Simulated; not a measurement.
Born–Oppenheimer molecular dynamics of CH₃ClLiNSi (8 atoms, charge 0, multiplicity 1). It starts from a relaxed structure.

Method: RKS LDA/STO-3G.

| Quantity | Value |
| --- | --- |
| ensemble | NVE (velocity Verlet) |
| time step | 0.5 fs |
| steps asked | 150 |
| starting velocities drawn for | 300 K |
| masses | H 2.014 u |
| seed | 209385 |

First frame:

```xyz
8
Properties=species:S:1:pos:R:3
Li 2.299 -2.092 1.590
N 1.477 -0.965 0.801
Si 0.625 0.158 0.022
C -1.198 0.239 -0.350
Cl 1.507 1.891 -0.785
H -1.645 1.130 0.114
H -1.367 0.297 -1.435
H -1.699 -0.657 0.043
```

Q: How far do the bonds stretch over the last three quarters of this one trajectory? (Pairs bonded in most of those frames.)

A: 
```
   bond  mean (Å)  spread (Å)  shortest  longest
 Li1–N2     1.607       0.019      1.58     1.64
 N2–Si3     1.611       0.012      1.59     1.63
 Si3–C4     1.866       0.028      1.82     1.91
Si3–Cl5     2.113       0.017      2.08     2.14
  C4–H6     1.103       0.022      1.07     1.14
  C4–H7     1.101       0.024      1.06     1.14
  C4–H8     1.101       0.008      1.09     1.12
```

Mean temperature of the second half: 170 K. The conserved energy stayed within 0.11 meV per atom of its start (net change 0.091 meV per atom), so the integration is sound. The temperature averaged 0.57 of the 300 K drawn at the start: a run that starts near a minimum puts about half its kinetic energy into the potential. A run of 0.075 ps of so small a system gives no equilibrium averages. Limits of this set-up: minimal basis.

Run time: 3.4 min on 1 CPU thread of a shared host.
